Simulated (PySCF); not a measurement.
**Electric field gradients and quadrupole coupling constants**

Species: C₃H₁₀O₂Si₃.
Structure used (GFN2-xTB), in Å, numbered top down from 1:
```xyz
18
C3H10O2Si3 angstrom
O     -3.626   -2.056    0.735
C     -2.481   -1.704    0.618
Si    -1.975    0.032    0.000
O     -0.372   -0.106    0.085
C      0.692    0.717   -0.166
Si     0.387    2.566   -0.420
C      1.893    0.134   -0.177
Si     2.056   -1.716    0.126
H     -1.665   -2.415    0.874
H     -2.450    0.245   -1.368
H     -2.508    1.071    0.883
H      1.652    3.145   -0.867
H     -0.038    3.159    0.849
H     -0.661    2.746   -1.426
H      2.757    0.752   -0.364
H      1.524   -2.054    1.449
H      3.481   -2.055    0.065
H      1.325   -2.455   -0.907
```

Field gradients from the PBE0/pcSseg-1 density (PySCF, non-relativistic), principal values in atomic units, ordered |Vxx| ≤ |Vyy| ≤ |Vzz|:

| atom | Vxx | Vyy | Vzz |
| --- | --- | --- | --- |
| O1 | 0.3492 | 1.8677 | -2.2169 |
| O4 | -0.6591 | -0.8810 | 1.5401 |

Question: Find the asymmetry η = (Vxx − Vyy)/Vzz and the couplings χ = eQV/h (234.96 MHz × Q in barn × V in au), with Q(17O) = −0.0256 b.

Answer: 
```
atom         environment  nucleus     η  χzz (MHz)  χxx (MHz)  χyy (MHz)
  O1     carbonyl oxygen      17O  0.69      13.33      -2.10     -11.23
  O4  silyl ether oxygen      17O  0.14      -9.26       3.96       5.30
```

The tensor is traceless: Vxx + Vyy + Vzz = 0.

Question: What is Vzz at O4 in SI units (1 au = 9.71736 × 10²¹ V/m²)?

Answer: 1.5401 au = 14.965 × 10²¹ V/m².

Were the hydrogens deuterons (Q(2H) = 0.00286 b), χzz would run from 106 kHz (H11 and H10) to 226 kHz (H15).

Geometry: GFN2-xTB, one conformer, isolated molecule. GFN2-xTB bond lengths can be off by several hundredths of an ångström, more for odd bonds, and the gradients follow them. These gradients aren't converged with respect to the basis.

These values come from a run that also computed NMR shieldings. Hardware: an Arm Neoverse N1 with one thread, shared host. Cost: 74 s wall, 0.93 GiB resident at most.
